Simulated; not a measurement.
Values are calculated unless marked as measured or tabulated.
Species: the krypton ion Kr0.25+. Configuration: [Ar] 3d10 4s2 4p(up 3, down 2.75) (fractional occupations, a model configuration). Level of theory: non-relativistic Kohn-Sham, TPSS, spin-polarised, spherical densities, point nucleus; meta-GGA in the generalised Kohn-Sham scheme (a radial shooting solver on a logarithmic mesh with Libxc functionals).

Unscreened Slater integrals over Kohn-Sham orbitals (hartree). They are taken over the spin-up orbitals.

F0(4p,4p): 0.47349
F2(4p,4p): 0.24497
F0(4p,4s): 0.51294
G1(4p,4s): 0.33969
F0(4p,3d): 0.62327
F2(4p,3d): 0.12229
G1(4p,3d): 0.039227
G3(4p,3d): 0.036361
F0(4s,4s): 0.56451
F0(4s,3d): 0.72479
G2(4s,3d): 0.056482
F0(3d,3d): 1.6535
F2(3d,3d): 0.79624
F4(3d,3d): 0.50191

Derived for the open shells (J is the average intra-shell exchange parameter used in DFT+U). 4p: J = F2/5 = 0.04899 hartree.

Run time: the calculation behind this took 0.19 s on one thread (processor not recorded).
